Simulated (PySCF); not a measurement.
Al(H)2(Me)(MeCN) (C₃H₈AlN), SMILES CC#N.[CH3][AlH2] (of its parts, which are bonded in the computed structure), neutral, multiplicity 1.

The structure is a stationary point at B3LYP-D3(BJ)/def2-SVP. The structure was generated by enumeration; whether it is a known compound was not checked.

Vertical ionisation energy (IE) and electron affinity (EA) in eV. Rows of orbital energies are one-electron estimates. Where ΔSCF, EOM or ADC give a negative EA the extra electron is unbound and the value depends on the basis.

```tsv
level	IE	EA
−ε(HOMO), −ε(LUMO), PBE0/def2-TZVP (PySCF)	6.86	0.81
−ε(HOMO), −ε(LUMO), PBE/def2-TZVP (PySCF)	___	___
```

Q: Fill in the missing entries. (Estimate from the structure and the level; the computed values follow.)

A: 
- −ε(HOMO), −ε(LUMO), PBE/def2-TZVP (PySCF), IE: 5.65
- −ε(HOMO), −ε(LUMO), PBE/def2-TZVP (PySCF), EA: 1.85
